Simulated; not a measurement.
All-electron atom: In III in [Kr] 4d8 5s1 4f2 (not the ground configuration). Calculated with a radial shooting solver on a logarithmic mesh with Libxc functionals: scalar-relativistic Kohn-Sham, Wu-Cohen GGA, spin-polarised, spherical densities, finite nucleus; open shells are filled with parallel spins first (spin-orbit coupling, left out, can overturn this in heavy ions); Fermi nuclear charge, rms radius 4.6156 fm.

X-ray form factor f0, the Fourier transform of the density (f0(0) = 47):

| sin(theta)/lambda (1/angstrom) | f0 (electrons) |
|---|---|
| 0.05 | 45.992 |
| 0.1 | 43.800 |
| 0.15 | 41.383 |
| 0.2 | 38.905 |
| 0.25 | 36.368 |
| 0.3 | 33.857 |
| 0.4 | 29.268 |
| 0.5 | 25.525 |
| 0.6 | 22.643 |
| 0.8 | 18.734 |
| 1 | 16.001 |
| 1.25 | 13.054 |
| 1.5 | 10.490 |
| 2 | 7.099 |

Time and hardware: the calculation behind this took 0.26 s on one thread (processor not recorded).
